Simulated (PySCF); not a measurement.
Cost against size for one kind of job: GIAO PBE0/pcSseg-1 NMR shielding, non-relativistic, gas phase in PySCF; work: shieldings, charges and field gradients. Hardware: one thread, Arm Neoverse V1 (aarch64), no GPU, shared host. Times come from a shared host and carry two figures at best. Peak memory is the resident size of the whole Python process, interpreter and libraries included.

```csv
species (SMILES),atoms,electrons,basis functions,SCF cycles,wall time,peak memory
CC[C@@H](C)N[SiH2]C,22,66,201,12,?,?
CO[Si@@H]([O][GeH3])OC(C)=O,19,106,234,13,?,?
CC[O][Al@@H-]([O]C)[AsH2+]C,22,100,237,13,69 s,1.0 GiB
C=C([SiH2]O[SiH3])[C@H]([AsH2])C=O,20,112,246,13,60 s,1.2 GiB
CCO[SiH2]N([SiH3])[SiH](N)N,24,98,249,14,?,?
C[NH2+][BH2-][C@@H](/C=C/F)N(C)C,26,80,250,14,73 s,1.2 GiB
```

**Question.** Estimate the withheld figures.

**Answer.** `CC[C@@H](C)N[SiH2]C`: 34 s, 0.90 GiB; `CO[Si@@H]([O][GeH3])OC(C)=O`: 65 s, 1.0 GiB; `CCO[SiH2]N([SiH3])[SiH](N)N`: 61 s, 1.2 GiB.
